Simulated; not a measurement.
Wavefunction ladder for `[SiH3][C@H]1C[C@@H]1Cl`

```xyz
12

Si   -0.429    1.622    0.393
C    -0.096   -0.202    0.522
C    -0.467   -1.148   -0.602
C     0.957   -0.832   -0.336
Cl    1.995   -2.065    0.353
H     0.489    2.396    1.269
H    -0.215    2.033   -1.022
H    -1.833    1.931    0.776
H    -0.176   -0.637    1.514
H    -0.814   -2.134   -0.322
H    -0.914   -0.745   -1.504
H     1.502   -0.219   -1.042
```

Total charge 0; spin multiplicity 1. All single points use the PBE0-D4/def2-TZVP geometry. Frozen core, restricted reference. CBS rows extrapolate triple and quadruple zeta; past MP2 they add the triple-zeta difference.

```tsv
basis	HF (Eh)	MP2 corr.	CCSD corr.	(T)	CCSD(T) total
def2-TZVPP	-866.13985	-0.82013	-0.87690	-0.03763	-867.05438
def2-QZVPP	-866.16696	-0.88008	–	–	–
CBS(def2)	-866.17069	-0.92448	-0.98125	as TZ	-867.18957
```

Wall-clock times of runs on this molecule (12 atoms): PBE0-D4/def2-TZVPP single point, 2.6 s; CCSD(T)/def2-TZVPP single point, 1.7 min. They ran on 4 threads of Intel Xeon Platinum 8488C. The hosts were shared with other jobs. The program was a development build.
